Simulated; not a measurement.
Reactions of `[CH3][Al]([OH])[Br]`.

Gas-phase electronic energies from the program, PBE0-D4/def2-TZVP geometries. CBS: MP2 limit from def2 TZ/QZ plus the TZ coupled-cluster correction, frozen cores. def2 core potentials past Kr. For Br, In, Se outer-core shells are correlated without core-valence functions, which leaves a few kJ/mol of doubt a bond. Scalar relativity is left out up to krypton. Each species was taken in one conformer, which may not be the lowest.

**Question.** Order these by ΔE at CCSD(T)/CBS, lowest first. (An estimate is asked.)
A. `[CH3][Al]([OH])[Br]` + `C[O][Zn][Cl]` → `[CH3][Al]([Cl])[Br]` + `C[O][Zn][OH]`
B. `[CH3][Al]([OH])[Br]` + `FCC=[Se]` → `[CH3][Al]([OH])[CH2]F` + `[Se]=CBr`
C. `[CH3][Al]([OH])[Br]` + `[CH3][In]([NH2])[Br]` → `[CH3][Al]([Br])[Br]` + `[CH3][In]([NH2])[OH]`
D. `[CH3][Al]([OH])[Br]` + `F[SiH2]O[SiH3]` → `[CH3][Al]([OH])[F]` + `[SiH3]O[SiH2]Br`
E. `[CH3][Al]([OH])[Br]` + `ClC(Br)Br` → `[OH][Al]([Br])[Br]` + `CC(Cl)Br`
F. `[CH3][Al]([OH])[Br]` + `NC1(F)BN1` → `[CH3][Al]([NH2])[Br]` + `OC1(F)BN1`

**Answer.** E (-48.1 kcal/mol), D (+6.7 kcal/mol), F (+13.5 kcal/mol), A (+17.5 kcal/mol), C (+21.6 kcal/mol), B (+52.0 kcal/mol).

Largest T1 diagnostic: 0.017, for `C[O][Zn][OH]`.

Wall times of runs on species here: PBE0-D4/def2-TZVP vibrational analysis (18 runs), 47 s to 3.4 min each. They ran on 2 to 4 threads of various AMD EPYC, Arm Neoverse and Intel Xeon processors (where recorded), plus one NVIDIA H100 GPU for one of the runs. Some shared hosts and GPUs; development build.
